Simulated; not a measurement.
Polarisabilities and homonuclear dispersion coefficients (atomic units). Code: a radial shooting solver on a logarithmic mesh with Libxc functionals. Model: scalar-relativistic Kohn-Sham, LB94 model potential, spin-polarised, spherical densities, finite nucleus; open shells are filled with parallel spins first (spin-orbit coupling, left out, can overturn this in heavy ions); Fermi nuclear charge, rms radius of each element as measured or else 0.836 A^(1/3) + 0.57 fm. Response by self-consistent Sternheimer equations with the Hartree and adiabatic LDA kernel, the relativistic mass of each level held fixed and spin-orbit coupling left out. For heavy and open-shell atoms this level of theory can miss by tens of per cent. "Uncoupled" leaves out the induced potential. Quadrupole and octupole values are given only where no p, d or f shell is open.

\begin{tabular}{lrrrrrrrr}
species & configuration & alpha1 (bohr^3) & alpha1, uncoupled & alpha2 (bohr^5) & alpha3 (bohr^7) & C6 & C8 & recommended alpha1 \\ \hline
Lr & [Rn] 5f14 7s2 7p1 & 164.1 & 189.7 & - & - & 2243 & - & 320 +/- 20 \\
Lr+ & [Rn] 5f14 7s2 & 37.84 & 65.31 & 533.5 & 4224 & 363.2 & 18680 & - \\
Lr2+ & [Rn] 5f14 7s1 & 19.83 & 32.24 & 318.7 & 1169 & 138.2 & 5011 & - \\
Lr3+ & [Rn] 5f14 & 5.795 & 12.70 & 10.86 & 79.62 & 39.63 & 419.8 & - \\
Lr4+ & [Rn] 5f13 & 4.656 & 9.603 & - & - & 30.10 & - & - \\
Lr5+ & [Rn] 5f12 & 3.885 & 7.653 & - & - & 23.61 & - & - \\
Lr6+ & [Rn] 5f11 & 3.322 & 6.313 & - & - & 18.95 & - & - \\
\end{tabular}

Recommended values: Schwerdtfeger and Nagle, table of static dipole polarisabilities (2023 update), measured or computed.

Run times: 7 timed runs behind this took 2.3 to 6.4 s of wall time each (median 2.4 s), on one thread (processor not recorded).
